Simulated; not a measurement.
Final energies of [Mo(O)2(OH)2]+ in kcal/mol relative to the state "doublet", each level at its own relaxed geometry (unnamed code in def2-TZVP with def2 ECPs; the program runs unrestricted). A star marks a level that ends at another structure (bonds, symmetry or shape) than PBE0. A few starts can't show that the lowest structure is among them.

The multiplicity alone is fixed; the levels may sit in different spatial states of the open shells.

The structure taken as zero, at PBE0/def2-TZVP with def2 ECPs:

```xyz
7

Mo     0.3056     0.0365    -0.0096
O      1.6877     0.8048    -0.9139
O      1.1182    -0.7332     1.2005
O     -0.5885    -1.1033    -1.0753
H     -0.6657    -2.0549    -1.2404
O     -0.8218     1.2947     0.6067
H     -1.0354     1.7552     1.4320
```
Charge +1, spin multiplicity 2.

| state | ends at PBE0 as | PBE | r2SCAN | B3LYP (VWN5) | PBE0 |
|---|---|---|---|---|---|
| doublet | bonds of the start, tetrahedral (Cs) | 0.0 | 0.0 | 0.0 | 0.0 |
| quartet | bonds of the start, four-coordinate with largest angles of 120° and 118° (Cs) | 76.3* | 70.3* | 66.5* | 73.1 |

* quartet, PBE: same bonds, four-coordinate with largest angles of 131° and 111° (Cs); against PBE0: Mo–O 1.81/1.87 against 1.77/1.79/1.96 Å; sorted bond angles differing by up to 10°; H–O–Mo–O torsions 0/36/144/180° against 5/69/132°, perhaps another electronic state.
* quartet, r2SCAN: same bonds, four-coordinate with largest angles of 127° and 121° (C1); against PBE0: Mo–O 1.65/1.81/1.96/2.03 against 1.77/1.79/1.96 Å; sorted bond angles differing by up to 13°; H–O–Mo–O torsions 15/34/46/81/159/177° against 5/69/132°, perhaps another electronic state.
* quartet, B3LYP (VWN5): same bonds, four-coordinate with largest angles of 127° and 119° (C1); against PBE0: Mo–O 1.65/1.82/1.95/2.06 against 1.77/1.79/1.96 Å; sorted bond angles differing by up to 14°; H–O–Mo–O torsions 12/31/49/85/155/173° against 5/69/132°, perhaps another electronic state.

Spin–orbit coupling is left out, which matters for heavy atoms.
